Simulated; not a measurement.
Ionisation ladder of thorium, from Th to Th21+. Each ion is in the ground configuration listed by NIST, and IE = E(next ion) - E(this ion). All-electron calculation, Dirac Kohn-Sham, PBE, spin-unpolarised, spherical densities, finite nucleus; open shells fill j = l - 1/2 first; Fermi nuclear charge, rms radius 5.7848 fm. Program: a radial shooting solver on a logarithmic mesh with Libxc functionals.

species       configuration  IE, Delta-SCF (eV)  -e(HOMO) (eV)   HOMO  <r> HOMO (bohr)  IE, NIST (eV)       kind  error (eV)
Th             [Rn] 6d2 7s2               6.435          3.263  6d3/2             3.08          6.307       exp.      +0.128
Th+            [Rn] 6d1 7s2              11.832          9.813  6d3/2             2.80           12.1       exp.      -0.268
Th2+           [Rn] 5f1 6d1              17.842         13.725  5f5/2             1.64          18.32  semi-emp.      -0.478
Th3+               [Rn] 5f1              29.403         22.824  5f5/2             1.57          28.65       exp.      +0.755
Th4+                   [Rn]              58.605         52.766  6p3/2             1.86             58     theory      +0.605
Th5+               [Hg] 6p5              70.553         64.514  6p3/2             1.82             69     theory      +1.453
Th6+               [Hg] 6p4              82.869         76.653  6p3/2             1.78             82     theory      +0.869
Th7+               [Hg] 6p3              95.517         89.140  6p3/2             1.74             95     theory      +0.517
Th8+               [Hg] 6p2              119.63         112.50  6p1/2             1.56            118     theory        +1.6
Th9+               [Hg] 6p1              134.08         126.80  6p1/2             1.53            133     theory        +1.1
Th10+                  [Hg]              168.92         160.98  6s1/2             1.41            165     theory        +3.9
Th11+    [Xe] 4f14 5d10 6s1              185.01         176.92  6s1/2             1.39            181     theory        +4.0
Th12+        [Xe] 4f14 5d10              262.48         250.42  5d5/2            0.907            262     theory        +0.5
Th13+         [Xe] 4f14 5d9              286.93         274.62  5d5/2            0.895            285     theory        +1.9
Th14+         [Xe] 4f14 5d8              311.85         299.31  5d5/2            0.883            310     theory        +1.9
Th15+         [Xe] 4f14 5d7              337.24         324.47  5d5/2            0.872            336     theory        +1.2
Th16+         [Xe] 4f14 5d6              363.08         350.09  5d5/2            0.861            362     theory        +1.1
Th17+         [Xe] 4f14 5d5              389.34         376.14  5d5/2            0.851            389     theory        +0.3
Th18+         [Xe] 4f14 5d4              425.20         411.52  5d3/2            0.822            424     theory        +1.2
Th19+         [Xe] 4f14 5d3              452.83         438.95  5d3/2            0.813            451     theory        +1.8
Th20+         [Xe] 4f14 5d2              480.85         466.77  5d3/2            0.804            480     theory        +0.8
Th21+         [Xe] 4f14 5d1              509.25         494.99  5d3/2            0.795            508     theory        +1.2

Reference values: NIST Atomic Spectra Database (exp. = measured, semi-emp. = semi-empirical, theory = theoretical value adopted there). Errors are taken from the NIST values before rounding. The ionisation energy per charge of the ion left behind rises most, in proportion, at Th4+ ([Rn]), from 7.351 to 11.721 eV. Against the entries that are not theoretical the mean signed error is 0.0 % and the largest +2.6 %. Spin polarisation and multiplet splitting are left out, so open shells lie too high by an amount that depends on their filling.

Beside tabulated values, note that spin-unpolarised runs miss the spin-polarisation part of the exchange energy of open shells.

Cost: 23 timed runs behind this needed 0.13 to 0.2 s of wall time each (median 0.15 s), on one thread (processor not recorded).
